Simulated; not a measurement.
Reaction (redistribution): `[SiH3]C=S` + `F[SiH2]NC[SiH3]` → `[SiH3]C[SiH2]C=S` + `N[SiH2]F`

Computed with an electronic-structure code on PBE0-D4/def2-TZVP structures; ΔE is electronic, products minus reactants. CBS: MP2 limit from def2 TZ/QZ plus the TZ coupled-cluster correction, frozen cores. DFT in def2-TZVPP. B3LYP here is the variant with VWN-RPA as its local correlation; programs differ in this. One conformer a species, not always the lowest.

```csv
level,ΔE (kJ/mol)
B3LYP-D4,-105.4
ωB97X-V,-106.1
MP2/def2-QZVPP,-118.7
SCS-MP2/def2-QZVPP,-111.5
```

Q: What does CCSD(T)/CBS give? (Best estimate.)

A: the program gave: -112.3 kJ/mol. The listed levels differ from it by 6.9, 6.2, -6.4, 0.8 kJ/mol.

Largest T1 diagnostic among the species: 0.015.

In def2-TZVPP, CCSD(T) changes the Hartree–Fock value by −6.8 kJ/mol (the triples alone add −1.0 kJ/mol) and MP2 changes it by −14.4 kJ/mol. From PBE to PBE0 (25 % exact exchange), in def2-TZVPP and without D4, ΔE moves by −3.6 kJ/mol.

CCSD(T)/CBS has its own doubt, a few kJ/mol and more with outer-core shells, so smaller differences from it don't rank the levels.

Wall-clock times of runs on species here (7 to 13 atoms): PBE0-D4/def2-TZVPP single point (4 runs), 1.8 to 5.5 s each; PBE0-D4/def2-TZVP vibrational analysis (3 runs), 43 s to 4.1 min each. They ran on 2 to 4 threads of Arm Neoverse V1 or Intel Xeon 6975P-C (where recorded). Some hosts were shared with other jobs. The program was a development build.
